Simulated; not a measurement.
Values are calculated unless marked as measured or tabulated.
All-electron atom: At- in [Rn].

Level of theory: scalar-relativistic Kohn-Sham, PBEsol, spin-polarised, spherical densities, finite nucleus; Fermi nuclear charge, rms radius 5.5391 fm; Watson sphere of charge +1 and radius 6.54 bohr (a radial shooting solver on a logarithmic mesh with Libxc functionals).

Energy parts (hartree; the electron-nucleus part includes the sphere):
total: -22867.2804
kinetic: 26088.0713
electron-nucleus: -57291.1434
Hartree: 8741.1409
exchange-correlation: -405.3492

Orbitals (lengths in bohr, moments of r in powers of bohr; <r^-3> diverges for s and p1/2; r(max) is where P^2 peaks):
orbital  occ.  eigenvalue (hartree)      <r^2>    r(max)  <r^-3>
1s          2             -3521.377  0.0003254  0.009306       -
2s          2             -638.3693   0.004913   0.05435       -
2p          6             -543.2343   0.004237   0.04556   34160
3s          2             -155.6593    0.03153    0.1533       -
3p          6             -128.6546    0.03295    0.1542    8033
3d         10             -102.2919    0.02732    0.1257   952.3
4s          2             -36.54945     0.1490    0.3435       -
4p          6             -27.70054     0.1714    0.3637    2018
4d         10             -17.82809     0.1904    0.3685   213.7
4f         14              -7.02490     0.2072    0.3274   45.00
5s          2              -6.72329     0.6959    0.7359       -
5p          6              -4.16750     0.9012    0.8195   410.3
5d         10              -1.33141      1.452    0.9652   30.92
6s          2              -0.59761      4.424     1.717       -
6p          6              -0.15113      9.623     2.217   34.23

The highest occupied level is 6p at -4.112 eV. Summed over all electrons, <r^2> = 94.60 bohr^2, which gives a Langevin (diamagnetic) susceptibility term of -74.9 x 10^-6 cm^3/mol.

Timing: the run behind this took 0.52 s on one thread (processor not recorded).
